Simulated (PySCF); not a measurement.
Simulated P 2p region for (Me2Al-mu-PH2)2, C4H16Al2P2, binding energy against the vacuum level.

Every computed line was given a Gaussian of 0.5 eV full width at half maximum and an area set by the number of equivalent atoms (split 2:1 within a doublet); the highest printed point is 100. Computed, not measured: PySCF, delta-SCF UKS SCAN, pcX-2 on the ionised atom, pcseg-1 elsewhere, spin-free X2C.

| binding energy (eV) | intensity |
| --- | --- |
| 135.3 | 1 |
| 135.4 | 2 |
| 135.5 | 7 |
| 135.6 | 19 |
| 135.7 | 41 |
| 135.8 | 68 |
| 135.9 | 92 |
| 136.0 | 100 |
| 136.1 | 87 |
| 136.2 | 61 |
| 136.3 | 35 |
| 136.4 | 19 |
| 136.5 | 16 |
| 136.6 | 23 |
| 136.7 | 36 |
| 136.8 | 47 |
| 136.9 | 50 |
| 137.0 | 42 |
| 137.1 | 29 |
| 137.2 | 16 |
| 137.3 | 7 |
| 137.4 | 2 |
| 137.5 | 1 |
| 137.6 | 0 |

Problem. Count the maxima, the lines and the sites behind this envelope.

Solution. The curve has 2 maxima (at 136.0 and 136.9 eV). Under it lie 2 lines from 1 inequivalent phosphorus site, drawn as a 2p3/2, 2p1/2 pair.

Problem. Decompose the envelope and assign each component. Bonds: Al1–C2, Al1–C3, Al1–P4, Al1–P8, P4–Al5, Al5–C6, Al5–C7, Al5–P8. Hydrogens: H9, H10, H11 on C2; H12, H13, H14 on C3; H15, H16 on P4; H17, H18, H19 on C6; H20, H21, H22 on C7; H23, H24 on P8.

Solution. 
```tsv
position (eV)	relative area	line	atoms	environment
135.99	1.33	P 2p3/2	P4/P8	phosphorus bonded to 2 Al and 2 H
136.88	0.67	P 2p1/2	P4/P8	phosphorus bonded to 2 Al and 2 H
```

Problem. What are the centre and the root-mean-square width of the whole band?

Solution. The area-weighted mean of the lines is 136.28 eV. Their own spread about it is 0.42 eV (rms) and each Gaussian has σ = 0.5/2.355 = 0.21 eV; the variances add, which gives 0.47 eV.

The curve has no shake-up lines and no vibrational structure. Atoms equivalent by their bonding share one computed value, that of the first of them. The 2p values add to the ΔSCF energy of one spin-free hole a correction within the shell (spin–orbit coupling, ligand field). 2p1/2 minus 2p3/2 (ligand field included): P 0.89 eV. The structure is a single PBE0-D3(BJ)/def2-SVP conformer in the gas phase; no vibrational or solvent corrections.

Hardware: 2 threads, AMD EPYC 9R45 (x86_64), shared host with 96 logical CPUs at a one-minute load of 44. Cost: 38 s wall, 1.7 min CPU, 1.3 GiB resident at most.
